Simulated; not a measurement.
Born–Oppenheimer molecular dynamics of H₆O₂SiZn (10 atoms, charge 0, multiplicity 1). It starts at the highest image of a converged band. Of that band: Neighbouring images differ by up to 1.3 eV, so the band resolves the path poorly. A vibrational analysis at the climbing image gives one clearly imaginary mode, 1132i cm⁻¹: a first-order saddle point.

Method: RKS revPBE-D4/def2-SVP.

```json
{
 "ensemble": "NVE (velocity Verlet)",
 "time step": "0.5 fs",
 "steps asked": "200",
 "starting velocities drawn for": "100 K",
 "seed": "9420"
}
```

First frame:

```xyz
10
Properties=species:S:1:pos:R:3
Zn 0.084 -0.187 -0.029
O -0.383 0.309 1.797
H -1.005 -0.302 2.246
O -0.316 -0.419 -1.774
H 0.490 -0.675 -2.263
Si 2.531 -0.679 1.244
H 2.791 -2.137 1.535
H 3.015 -0.459 -0.181
H 3.450 0.154 2.104
H 0.860 -0.181 1.783
```

Task: How far do the bonds stretch over the last three quarters of this one trajectory? (Pairs bonded in most of those frames.)

Result: 
| bond | mean (Å) | spread (Å) | shortest | longest |
| --- | --- | --- | --- | --- |
| Zn1–O2 | 1.825 | 0.036 | 1.77 | 1.91 |
| Zn1–O4 | 1.807 | 0.012 | 1.80 | 1.83 |
| O2–H3 | 0.979 | 0.009 | 0.97 | 0.99 |
| O4–H5 | 0.975 | 0.007 | 0.96 | 0.99 |
| Si6–H7 | 1.509 | 0.042 | 1.45 | 1.57 |
| Si6–H8 | 1.523 | 0.012 | 1.50 | 1.55 |
| Si6–H9 | 1.505 | 0.008 | 1.49 | 1.52 |
| Si6–H10 | 1.525 | 0.077 | 1.40 | 1.64 |

Pairs bonded in part of these frames only: Zn1–Si6 10 %.

Mean temperature of the second half: 758 K. The conserved energy stayed within 0.097 meV per atom of its start (net change -0.042 meV per atom), so the integration is sound. The kinetic energy rose, since the run started high on the potential surface and went downhill. It ends in pieces (H2O2Zn + H4Si), so much of that is their flight and rotation, not heat. A run of 0.1 ps of so small a system gives no equilibrium averages. The orbitals stay closed-shell, which can raise the energy where a bond breaks towards radicals; this wasn't checked here.

Time of the run: 6.6 min on 2 threads of Arm Neoverse V2 (shared host), peak memory 0.14 GiB.
